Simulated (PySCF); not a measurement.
NICS in rings of unrelated molecules.

Probes without a nucleus sit at each ring's centroid and 1 Å off its mean plane on both sides; NICS is minus the shielding there, NICSzz its component along the normal. Level: GIAO PBE0/pcSseg-1 (PySCF, non-relativistic, gas phase) on the GFN2-xTB geometries, one conformer each. Atom numbers follow the mapped SMILES.

**Question.** Order these rings by mean NICS(1)zz, lowest (most negative) first (ppm).
A. ring C2–C3–S4–C5–C7 in `[CH3:1][c:2]1[cH:3][s:4][c:5]([O-:6])[c:7]1[CH3:8]` (charge -1)
B. ring C2–C3–Si4 in `[F:1][C@@H:2]1[CH2:3][Si@H:4]1[CH2:5][C:6]#[C:7][CH:8]([Cl:9])[Cl:10]`
C. ring C4–Si5–O6–Si7–C8 in `[O:1]=[CH:2][O:3][C@@H:4]1[SiH2:5][O:6][SiH2:7][C:8]1=[O:9]`
D. ring C3–C4–N5–C6–N7 in `[CH3:1][O:2][c:3]1[cH:4][n:5][cH:6][n:7]1[CH3:8]`
E. ring C1–C2–C3–P4–C5 in `[cH:1]1[cH:2][cH:3][p-:4][cH:5]1` (charge -1)
F. ring Si2–Si3–C4–Si5 in `[CH3:1][Si@@H:2]1[SiH2:3][CH2:4][Si@@H:5]1[SiH3:6]`

**Answer.** E (-32.7), D (-26.9), B (-15.7), A (-14.1), C (1.4), F (7.6).

```csv
SMILES,ring,NICS(0),NICS(1),NICS(1)zz,HOMA,rms pucker (Å),ring atoms with four or more neighbours
c1cc[p-]c1,5-membered ring with P; formal bonds all aromatic,-13.9,-12.1,-32.7,0.88,0.00,0
COc1cncn1C,5-membered ring with 2 N; formal bonds all aromatic,-13.3,-10.3,-26.9,0.91,0.00,0
F[C@@H]1C[Si@H]1CC#CC(Cl)Cl,3-membered ring with Si; formal bonds all single,-21.6,-7.2,-15.7,–,0.00,3
Cc1csc([O-])c1C,5-membered ring with S; formal bonds all aromatic,-10.3,-7.6,-14.1,0.22,0.00,0
O=CO[C@@H]1[SiH2]O[SiH2]C1=O,5-membered ring with O and 2 Si; formal bonds all single,0.2,-1.0,1.4,–,0.21,3
C[Si@@H]1[SiH2]C[Si@@H]1[SiH3],4-membered ring with 3 Si; formal bonds all single,2.3,-0.3,7.6,–,0.02,4
```

NICS(0) gives another order. The isotropic NICS(1) gives another order. HOMA uses Krygowski's 1993 parameters; it is left out where a ring has a four-coordinate atom, a triple bond, no multiple bond or a kind of bond without parameters. NICS(1) and NICS(1)zz are means over the two faces.

Cost: 6 timed runs behind this (PBE0/pcSseg-1 NMR shielding; inputs of 9 to 18 atoms) needed 7 to 85 s of wall time each (median 32 s), on one thread of various Arm Neoverse and Intel Xeon processors (where recorded). Some hosts were shared, so the times are rough.
